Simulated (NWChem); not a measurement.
|  | SMILES | formula | geometry optimised at |
|---|---|---|---|
| A | [SiH3]Cl | SiH3Cl | PBE0/def2-SVP |
| B | O=[SiH2] | SiH2O | PBE-D3(BJ)/def2-SVP |
| C | COBOC | C2H7BO2 | B3LYP/6-31G* (spherical d) |
| D | [ZrH4] | ZrH4 | PBE0/def2-SVP |

### Question
Rank by dipole moment, lowest first, as NWChem gives it at TPSSh/def2-SVP; def2 core potentials past Kr. Flexible species stand in one conformer each, which need not be the lowest.

### Answer
D (0.00 D), A (1.36 D), C (1.63 D), B (3.29 D)
